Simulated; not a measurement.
A rate constant, worked out

An elementary step of CH$_{5}$BBrN, singlet (CH₅BBrN ([CH3][NH][BH][Br]) → CH₄BN ([BH][N][CH3]) + HBr; B–Br, N–H broken or loosened, Br–H formed or tightened). The start structure is the reactant molecule, and the electronic barrier above it is 2.821 eV by CCSD(T) at an estimated basis limit (MP2 extrapolated from triple and quadruple zeta, plus CCSD(T) − MP2 in triple zeta). Computed with an electronic-structure code (basis: def2-TZVPP and def2-QZVPP); correlated methods freeze the cores. Filled d shells of the heavier atoms are correlated. The def2 sets are not built for correlating such inner shells, so the correlated values are less sure here. Extrapolation: Hartree–Fock as exp(−7.88 √X), correlation as X^−2.97. Harmonic wavenumbers at PBE0-D4/def2-TZVP, in cm⁻¹:

Start: 162, 188, 216, 337, 682, 716, 854, 1000, 1073, 1147, 1167, 1315, 1453, 1486, 1490, 1565, 2666, 3042, 3099, 3150, 3613.

Saddle: 1137i, 89, 147, 215, 221, 377, 711, 761, 824, 986, 1117, 1151, 1345, 1454, 1487, 1494, 1815, 2878, 3055, 3127, 3138.

Work out the transition-state-theory rate constant at 900 K from these numbers alone (harmonic vibrations; rotation, path degeneracy and anharmonicity left out), and the Wigner tunnelling factor. Use 1 cm⁻¹ = 1.2398 × 10⁻⁴ eV and k_B = 8.617 × 10⁻⁵ eV/K.

Zero-point energies, half the sums: start 30421/2 cm⁻¹ = 1.8859 eV; saddle, real modes only, 26392/2 cm⁻¹ = 1.6361 eV.
Barrier with zero-point energy: 2.821 + 1.6361 − 1.8859 = 2.5712 eV.
k_BT = 0.07756 eV, so the barrier is 33.15 k_BT.
Vibrational partition functions from the zero-point level, ln q = −Σ ln(1 − exp(−hν/k_BT)): start 7.340, saddle 8.969.
k = (k_BT/h) exp(ln q‡ − ln q) exp(−E0/k_BT), with log₁₀(k_BT/h in s⁻¹) = 13.27: log₁₀ k = 13.27 + (1.629 − 33.15)/2.3026 = -0.42, so k ≈ 4 × 10^(-1) s⁻¹.
Wigner factor: 1 + (hν‡/k_BT)²/24 = 1 + (1.82)²/24 = 1.14. A change of 1 kcal/mol (0.043 eV) in the barrier would change k by a factor of 1.7 at this temperature.

No T1 diagnostic of these runs exceeds 0.013.

Labels in which every atom is bracketed show which atoms are joined, not bond orders.

For scale, one of the runs: CCSD(T)/def2-TZVPP, 211 basis functions, launched by `dft run in.yaml --threads 4 --pin off --events-out ev --progress --plain --max-ram 9574MiB`. Time: 110 s of wall clock on 4 CPU threads of an Arm Neoverse V1; the host was shared. Peak host memory: 3.1 GiB.
